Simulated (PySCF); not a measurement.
Species: In(SMe2)Cl3, C2H6Cl3InS.
Z-matrix (Å and degrees, PBE0-D3(BJ)/def2-SVP geometry), rows numbered from 1:
```
In
S   1  2.6320
C   2  1.8070  1   98.21
C   2  1.8084  1   96.85  3  -103.33
H   3  1.0994  2  109.89  1   -45.95
H   3  1.0979  2  109.48  1  -168.89
H   3  1.0988  2  106.28  1    72.58
H   4  1.0995  2  109.87  1    47.43
H   4  1.0979  2  109.49  1   170.22
H   4  1.0988  2  106.19  1   -71.01
Cl  1  2.3416  2  102.54  3   -68.19
Cl  1  2.3429  2   98.66  3   164.91
Cl  1  2.3666  2   95.19  3    49.28
```

Level of theory: PySCF 2.14.0, PBE0-D3(BJ)/def2-SVP geometry optimisation, gas phase, def2 core potentials past Kr.

Take the most abundant isotopes and a rigid rotor. 

Q: Give the principal moments of inertia and the rotational constants in MHz.

A: Ia = 615.50, Ib = 729.61, Ic = 836.87 u·Å²; 505379 MHz·u·Å²/I gives A = 821.1, B = 692.7, C = 603.9 MHz.

Q: What kind of rotor is it?

A: An asymmetric top; Ray's κ = -0.182.

Q: What does the inertial defect say?

A: Not planar: Δ = Ic − Ia − Ib = -508.24 u·Å². For a rigid frame Δ = −2 Σ m c², so Σ m c² = 254.12 u·Å² lies off the ab plane: 2.73 from hydrogen and 251.39 from heavier atoms. The atom farthest from that plane is 2.26 Å away.

Q: Give the other two planar moments, Paa and Pbb, and the rms extents of the mass along the axes.

A: Paa = Σ m a² = (Ib + Ic − Ia)/2 = 475.49 and Pbb = Σ m b² = (Ia + Ic − Ib)/2 = 361.38 u·Å². With the mass M = 281.83 u, the rms extents √(P/M) along a, b and c are 1.30, 1.13, 0.95 Å.

Q: Give the coordinates in the principal-axis frame, origin at the centre of mass.

A: The sense of each axis is arbitrary; atoms in the order of the calculation.
```tsv
atom	mass (u)	a (Å)	b (Å)	c (Å)
In1	114.904	-0.491	0.029	0.082
S2	31.972	1.824	-0.126	-1.162
C3	12.000	2.468	-1.593	-0.326
C4	12.000	2.642	1.213	-0.263
H5	1.008	2.308	-1.506	0.758
H6	1.008	3.531	-1.716	-0.570
H7	1.008	1.896	-2.446	-0.716
H8	1.008	2.475	1.094	0.817
H9	1.008	3.712	1.217	-0.508
H10	1.008	2.173	2.145	-0.608
Cl11	34.969	-1.621	-1.864	-0.708
Cl12	34.969	-1.073	2.216	-0.528
Cl13	34.969	0.421	-0.167	2.256
```

Q: Predict some low-J microwave lines.

A: The dipole components are |μa| = 5.65 D, |μb| = 0.50 D, |μc| = 1.24 D. The squared components, which scale the intensities, stand as 1.00 : 0.01 : 0.05 (a : b : c). Some of the stronger lines:

```
type  branch         J(Ka,Kc)   MHz  lower level (cm⁻¹)
   b       Q  2(1,1) ← 2(0,2)   339               0.129
   c       Q  2(2,1) ← 2(1,1)   385               0.140
   a       Q  3(1,2) ← 3(1,3)   525               0.256
   b       Q  2(2,1) ← 2(1,2)   652               0.131
   b       Q  3(3,0) ← 3(2,1)   748               0.287
   b       Q  3(3,1) ← 3(2,2)   882               0.283
   a       R  1(0,1) ← 0(0,0)  1297               0.000
   b       R  1(1,1) ← 0(0,0)  1425               0.000
   b       R  2(0,2) ← 1(1,1)  2432               0.048
   a       R  2(1,2) ← 1(1,1)  2504               0.048
   a       R  2(0,2) ← 1(0,1)  2560               0.043
   a       R  2(1,1) ← 1(1,0)  2682               0.050
   c       R  2(1,1) ← 1(0,1)  2899               0.043
   b       R  2(2,1) ← 1(1,0)  3067               0.050
   c       R  2(2,1) ← 1(1,1)  3156               0.048
   b       R  2(2,0) ← 1(1,1)  3189               0.048
   a       R  3(1,3) ← 2(1,2)  3739               0.131
   a       R  3(0,3) ← 2(0,2)  3780               0.129
   b       R  3(1,3) ← 2(0,2)  3811               0.129
   a       R  3(2,2) ← 2(2,1)  3890               0.153
   a       R  3(1,2) ← 2(1,1)  3997               0.140
   a       R  3(2,1) ← 2(2,0)  3999               0.154
   b       R  3(2,2) ← 2(1,1)  4275               0.140
   c       R  3(1,2) ← 2(0,2)  4336               0.129
   c       R  3(2,2) ← 2(1,2)  4541               0.131
   c       R  3(3,1) ← 2(2,1)  4771               0.153
```

Stationary, but not proved a minimum. Zero-point vibration and centrifugal distortion are left out. A rigid rotor knows nothing of internal rotation, which can split or shift real lines. Quadrupole hyperfine structure (35Cl) is left out.

The PBE0-D3(BJ)/def2-SVP geometry optimisation behind this (13 atoms in its input) took 2 min on one thread of Intel Xeon 6975P-C, with a peak memory of 0.69 GiB. The host was shared with other jobs.
